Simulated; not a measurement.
One change: `N=C([SiH3])[TeH]` becomes `N=C(F)[SiH3]`.

PBE0-D4/def2-TZVP geometries, multiplicity 1. Each molecule was computed in one conformer, which needn't be the lowest.

Elements past krypton have def2 core potentials.

| property | `N=C([SiH3])[TeH]` |
| --- | --- |
| size of the dipole moment (PBE/def2-TZVPP) / D | 1.72 |
| LUMO energy (PBE/def2-TZVPP) / eV | -2.11 |
| size of the dipole moment (B3LYP/def2-TZVPP) / D | 1.85 |
| HOMO–LUMO gap (ωB97M-V/def2-TZVPP) / eV | 9.40 |
| LUMO energy (PBE0/def2-TZVPP) / eV | -1.13 |
| LUMO energy (B3LYP/def2-TZVPP) / eV | -1.33 |

**Question.** Give the same properties after the change, and the shifts. (Estimate.)

**Answer.** The calculation gave: 
```json
{"property": "size of the dipole moment (PBE/def2-TZVPP) / D", "`N=C(F)[SiH3]`": "2.69", "shift": "0.97"}
{"property": "LUMO energy (PBE/def2-TZVPP) / eV", "`N=C(F)[SiH3]`": "-1.90", "shift": "0.21"}
{"property": "size of the dipole moment (B3LYP/def2-TZVPP) / D", "`N=C(F)[SiH3]`": "2.94", "shift": "1.09"}
{"property": "HOMO–LUMO gap (ωB97M-V/def2-TZVPP) / eV", "`N=C(F)[SiH3]`": "11.99", "shift": "2.59"}
{"property": "LUMO energy (PBE0/def2-TZVPP) / eV", "`N=C(F)[SiH3]`": "-0.87", "shift": "0.26"}
{"property": "LUMO energy (B3LYP/def2-TZVPP) / eV", "`N=C(F)[SiH3]`": "-1.10", "shift": "0.23"}
```

With PBE0 the HOMO falls by 1.83 eV and the LUMO rises by 0.26 eV, so the gap widens by about 2.09 eV. PBE moves the HOMO by -1.32 eV and ωB97M-V by -2.12 eV. Dipoles are sizes alone; their direction can turn.

B3LYP here is the variant with VWN-RPA as its local correlation; programs differ in this.

Spin–orbit coupling is left out; it splits and shifts lone-pair levels of the heavy atoms by tenths of an eV.

Positive LUMOs are unbound, so they and the gaps depend on the basis.

Wall times of runs on species here (8 to 9 atoms): PBE0-D4/def2-TZVPP single point (2 runs), 2.2 to 2.8 s each on 2 to 4 threads; B97M-V/def2-TZVPP single point, 6.5 s on 2 threads; wB97M-V/def2-TZVPP single point (2 runs), 8.5 to 11 s each on 2 to 4 threads; PBE0-D4/def2-TZVP relaxation (2 runs), 19 to 38 s each on 2 to 4 threads; PBE0-D4/def2-TZVP vibrational analysis, 77 s on 2 threads. They ran on Arm Neoverse V1 or Arm Neoverse V2. The hosts were shared, so the times are rough. The program was a development build.
